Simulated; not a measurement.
Reactions of CH₈AlFSi₂ (`F[SiH]([SiH3])[CH2][AlH2]`).

Calculated with an electronic-structure code (gas phase, PBE0-D4/def2-TZVP geometries, no zero-point term in ΔE). CCSD(T)/CBS is the MP2 limit (def2-TZVPP, def2-QZVPP) plus CCSD(T) − MP2 in def2-TZVPP, frozen cores. Double bonds are as drawn, so ΔE can hold a change between cis and trans. DFT in def2-TZVPP. One conformer a species, not always the lowest.

```json
{"reaction": "`F[SiH]([SiH3])[CH2][AlH2]` + ethanol → `CC[O][AlH2]` + `C[SiH](F)[SiH3]`", "CCSD/CBS(def2) (kJ/mol)": "-124", "r2SCAN-D4 (kJ/mol)": "-117", "ωB97X-V (kJ/mol)": "-121"}
{"reaction": "`F[SiH]([SiH3])[CH2][AlH2]` + `C/C=C/N` → `C/C=C\\[NH][AlH2]` + `C[SiH](F)[SiH3]`", "CCSD/CBS(def2) (kJ/mol)": "-90", "r2SCAN-D4 (kJ/mol)": "-82", "ωB97X-V (kJ/mol)": "-85"}
{"reaction": "`F[SiH]([SiH3])[CH2][AlH2]` + CH₃NH₂ → `C[NH][AlH2]` + `C[SiH](F)[SiH3]`", "CCSD/CBS(def2) (kJ/mol)": "-83", "r2SCAN-D4 (kJ/mol)": "-77", "ωB97X-V (kJ/mol)": "-80"}
{"reaction": "`F[SiH]([SiH3])[CH2][AlH2]` + disiloxane → `F[SiH]([SiH3])O[SiH3]` + `[AlH2][CH2][SiH3]`", "CCSD/CBS(def2) (kJ/mol)": "-8", "r2SCAN-D4 (kJ/mol)": "-2", "ωB97X-V (kJ/mol)": "-6"}
```

(1) Give the CCSD(T)/CBS values in the same order. (Best estimate.)

Largest T1 diagnostic: 0.013, for `F[SiH]([SiH3])O[SiH3]`.

Results:

(1) The calculation gave: -119, -87, -79, -6 kJ/mol.

Wall times of runs on species here (7 to 13 atoms): PBE0-D4/def2-TZVPP single point (11 runs), 1.1 to 6 s each; PBE0-D4/def2-TZVP vibrational analysis (9 runs), 25 s to 3.5 min each. They ran on 2 to 4 threads of various Arm Neoverse and Intel Xeon processors (where recorded). Some hosts were shared with other jobs. The program was a development build.
